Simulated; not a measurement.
BC5: single points at one geometry.

```yaml
crystal:
  periodic: [false, false, false]
  atoms:
    - {symbol: B, position_ang: [-0.464422, -0.939676, -0.007891]}
    - {symbol: C, position_ang: [1.102258, 0.013334, 0.021169]}
    - {symbol: C, position_ang: [-1.618623, 0.002219, -0.033074]}
    - {symbol: C, position_ang: [-0.658673, 0.883901, -0.017623]}
    - {symbol: C, position_ang: [0.984614, -1.284850, 0.024002]}
    - {symbol: C, position_ang: [0.654846, 1.325083, 0.013407]}
basis:
  gaussian: {orbitals: def2-TZVP, initial_orbitals: start.molden}
magnetization: {spin_polarized: true, initial_magnetization: 1}
hamiltonian: {xc: pbe, dispersion: d4}
scf: {omitted_lower_state_checks: [starts]}
output: {forces: true, orbitals: {seedname: orbitals}}
```

The file start.molden holds the orbitals of an earlier run on this structure, at another level or in another basis.

```sh
$ dft run in.yaml --threads 4 --pin off --events-out ev --progress --plain --max-ram 4787MiB
```

Output, abridged:

```
Functional definition: PBE
1069 factors; their error is unknown
mean field evaluation 1: about -5845.8243 eV, gradient 6.2e0 eV
mean field evaluation 2: about -5845.9479 eV, gradient 1.6e-1 eV
mean field evaluation 4: about -5845.9245 eV, gradient 1.8e-3 eV
mean field evaluation 8: about -5845.9245 eV, gradient 2.1e-5 eV
mean field -5845.92447476 eV, -214.8337619376 hartree, gradient 2.1e-5 eV, S^2 0.758956; 0 other end points of the search recorded, 0 dependent functions left out
reference -5845.92451168 eV, -214.8337632943 hartree; 18, 17 occupied and 168, 169 virtual orbitals, 1069 factors
Total energy: -5846.09829275 eV, -214.8401496308 hartree
Atom 0 at    -0.464422    -0.939676    -0.007891 Å, force     0.099792     0.203428     0.000473 eV/Å
Atom 1 at     1.102258     0.013334     0.021169 Å, force    -0.256286    -0.385015     0.002359 eV/Å
Atom 2 at    -1.618623     0.002219    -0.033074 Å, force     0.528390     0.289835     0.007101 eV/Å
Atom 3 at    -0.658673     0.883901    -0.017623 Å, force    -0.150511    -0.435817     0.005652 eV/Å
Atom 4 at     0.984614    -1.284850     0.024002 Å, force    -0.089081     0.595923    -0.005784 eV/Å
Atom 5 at     0.654846     1.325083     0.013407 Å, force    -0.132304    -0.268354    -0.009800 eV/Å
Dipole moment:    -0.034344    -0.069739    -0.004328 e Å
Checks for a lower state left out: starts
```

Hardware: 4 threads of Intel Xeon Platinum 8488C on a shared host. Wall time 1.6 s.

As the first input, with `gaussian: {orbitals: def2-TZVPD, initial_orbitals: start.molden}`, `hamiltonian: {xc: pbe0, dispersion: d4}`, `output: {orbitals: {seedname: orbitals}}` (abridged; 3.2 s):

```
Functional definition: PBE0
mean field -5845.83957379 eV, -214.8306418845 hartree, gradient 1.7e-5 eV, S^2 0.769267
Total energy: -5845.98311245 eV, -214.8359168327 hartree
Checks for a lower state left out: starts
```

The first input with `hamiltonian: {xc: pbe0, dispersion: d4}`, `output: {orbitals: {seedname: orbitals}}` (abridged; 2.2 s):

```
Functional definition: PBE0
mean field -5845.82710789 eV, -214.8301837710 hartree, gradient 2.3e-5 eV, S^2 0.769220
Total energy: -5845.97064312 eV, -214.8354585935 hartree
Checks for a lower state left out: starts
```

First input, but with `hamiltonian: {xc: r2scan, dispersion: d4}`, `output: {orbitals: {seedname: orbitals}}` (abridged; 2.9 s):

```
Functional definition: r2SCAN
mean field -5849.92391946 eV, -214.9807388195 hartree, gradient 1.6e-5 eV, S^2 0.772659
Total energy: -5849.96190446 eV, -214.9821347424 hartree
Checks for a lower state left out: starts
```

As the first input, with `gaussian: {orbitals: def2-TZVPP, initial_orbitals: start.molden}`, `correlation: {method: ccsd_t}`, `scf: {omitted_lower_state_checks: [starts, cluster_reference]}`, `output: {orbitals: {seedname: orbitals}}` and without the key `hamiltonian` (abridged; 3.6 min):

```
Functional definition: HF
mean field -5816.15231904 eV, -213.7396553950 hartree, gradient 2.9e-6 eV, S^2 0.935272
6 core orbitals not correlated: weight in the atoms' cores, before any rotation towards them, 1.000 or more for the frozen orbitals, at most 0.000 for the correlated occupied ones
second order -21.39214571 eV of doubles, -0.00000000 eV of singles
cycle   1  -20.69701186 eV  change    7.0e-1 eV  update   1.7e-1
cycle   2  -21.56100550 eV  change   -8.6e-1 eV  update   6.3e-2
cycle   3  -21.83375909 eV  change   -2.7e-1 eV  update   4.4e-2
cycle   4  -21.85115549 eV  change   -1.7e-2 eV  update   1.9e-2
cycle   5  -21.84882594 eV  change    2.3e-3 eV  update   1.0e-2
cycle   6  -21.85643613 eV  change   -7.6e-3 eV  update   5.4e-3
cycle   7  -21.85901753 eV  change   -2.6e-3 eV  update   3.7e-3
cycle   8  -21.86101493 eV  change   -2.0e-3 eV  update   2.3e-3
cycle   9  -21.86267125 eV  change   -1.7e-3 eV  update   1.3e-3
cycle  10  -21.86216483 eV  change    5.1e-4 eV  update   6.3e-4
cycle  11  -21.86203093 eV  change    1.3e-4 eV  update   3.2e-4
cycle  12  -21.86214989 eV  change   -1.2e-4 eV  update   1.5e-4
cycle  13  -21.86223608 eV  change   -8.6e-5 eV  update   7.8e-5
cycle  14  -21.86226900 eV  change   -3.3e-5 eV  update   4.9e-5
cycle  15  -21.86227165 eV  change   -2.7e-6 eV  update   3.6e-5
cycle  16  -21.86226270 eV  change    9.0e-6 eV  update   3.2e-5
cycle  17  -21.86226652 eV  change   -3.8e-6 eV  update   2.6e-5
perturbative correction -1.60194386 eV, -0.0588703511 hartree
Total energy: -5839.61652942 eV, -214.6019492219 hartree
Checks for a lower state left out: starts, cluster_reference
```

As the first input, with `hamiltonian: {xc: lda}`, `output: {orbitals: {seedname: orbitals}}` (abridged; 0.9 s):

```
Functional definition: SPW92
mean field -5798.48108004 eV, -213.0902493398 hartree, gradient 1.5e-5 eV, S^2 0.755498
Total energy: -5798.48111434 eV, -213.0902506003 hartree
Checks for a lower state left out: starts
```

As the first input, with `gaussian: {orbitals: STO-3G}`, `hamiltonian: {xc: hf}`, `output: {orbitals: {seedname: orbitals}}` (abridged; 0.2 s):

```
Functional definition: HF
mean field evaluation 16: about -5738.9288 eV, gradient 1.1e-1 eV
mean field -5738.97013533 eV, -210.9032624598 hartree, gradient 6.5e-6 eV, S^2 1.394075
Total energy: -5738.97013533 eV, -210.9032624598 hartree
Checks for a lower state left out: starts
```

Geometry: PBE-D4/def2-SVP.

Correlated methods freeze 6 core orbitals. At CCSD(T)/def2-TZVPP, HF/STO-3G the charge 0 doublet is spin-contaminated (final ⟨S²⟩ up to 1.39, 0.75 for a pure state). The structure comes from a short search, and lower isomers may exist.
